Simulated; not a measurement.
Task: Th II, 89 electrons, occupied as [Rn] 5f0.5 6d1 7s0.5 7p1 (fractional occupations, a model configuration). Method: non-relativistic Kohn-Sham, SCAN, spin-unpolarised, spherical densities, point nucleus; meta-GGA in the generalised Kohn-Sham scheme; relativity is left out, which matters for an element this heavy; computed with a radial shooting solver on a logarithmic mesh with Libxc functionals. Some entries of the table are withheld. Estimate them.

orbital  occ.  eigenvalue (hartree)  <r^2> (bohr^2)
1s          2             -3530.302       0.0003773
2s          2             -610.3292        0.005800
2p          6             -589.8148        0.004264
3s          2             -153.2125         0.03506
3p          6             -143.1593         0.03207
3d         10             -124.4284         0.02437
4s          2             -38.56333          0.1588
4p          6             -33.94111          0.1601
4d         10             -25.38797          0.1606
4f         14             -13.67910          0.1550
5s          2              -8.65711          0.6886
5p          6              -6.90285          0.7573
5d         10              -3.87205          0.9673
6s          2              -1.59638           3.378
6p          6              -1.09929           4.215
5f        0.5              -0.58360             (1)
6d          1              -0.38942             (2)
7s        0.5              -0.31938           21.33
7p          1              -0.22396           28.68

Result: 
(1) 5f <r^2> (bohr^2): 2.363
(2) 6d <r^2> (bohr^2): 8.724

Run time: the calculation behind this needed 0.17 s on one thread of Intel Xeon Platinum 8375C. The host was shared with other jobs, which can slow a run.
